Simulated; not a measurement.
Starting geometry of a relaxation: Cl2K2, start arrangement: planar ring, atoms in the order K-Cl-K-Cl.

```xyz
4

K      2.2581     0.0000     0.0000
Cl     0.0000     2.2581     0.0000
K     -2.2581     0.0000     0.0000
Cl     0.0000    -2.2581     0.0000
```
Charge 0, spin multiplicity 1.

### Question
What does the optimisation end at, by PBE0-D3(BJ)/def2-TZVP, restricted as run?

### Answer
After 6 energy evaluations the energy has fallen by 9.49 kcal/mol and the network of the start is kept, and the end is planar, 4 bonds (2 Cl with 2 neighbours, 2 K with 2 neighbours). The end point (D2h): minimum.

Final geometry:
```xyz
4

K      1.9617     0.0000     0.0000
Cl     0.0000     2.1095     0.0000
K     -1.9617     0.0000     0.0000
Cl     0.0000    -2.1095     0.0000
```

Bonds are judged by distance (1.2 times the sum of covalent radii, 1.32 for bridging hydrogen, 1.5 where pieces are held stiffly; atoms across a flat four-ring of two O, N, S or halogen bridges, and doubly bridged s-block atoms, are not joined).
